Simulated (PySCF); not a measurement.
Here is a job for PySCF.
```python
from pyscf import gto, scf, dft, tdscf

mol = gto.M(
    atom='''
B    -0.33169512   -0.26876305   -0.22808242
H    -1.12792963   -0.94802686   -0.76364509
O    -0.26213846    1.01332706   -0.60980555
H     0.40272690    1.52262177   -0.14231393
O     0.50626068   -0.71322713    0.74182176
H     0.43070059   -1.63157908    0.99024152
''',
    basis='6-31+g*',
    verbose=4,
)

mf = dft.RKS(mol)
mf.xc = 'm062x'
mf.kernel()
td = mf.TDA()
td.nstates = 5
td.kernel()
td.analyze()
```

Problem. What is the computed HOMO-LUMO gap (M062X/6-31+G*, TDA in PySCF)?

Solution. 11.21 eV

Problem. Estimate the dipole moment that M062X/6-31+G*, TDA returns for this input.

Solution. 1.75 D

Problem. What is the computed number of basis functions (M062X/6-31+G*, TDA)?

Solution. 60

Problem. Estimate the nuclear repulsion energy that M062X/6-31+G*, TDA returns for this input.

Solution. 67.2947 Eh

Problem. Roughly what does it cost on one core?

Solution. very roughly 60 core-seconds.
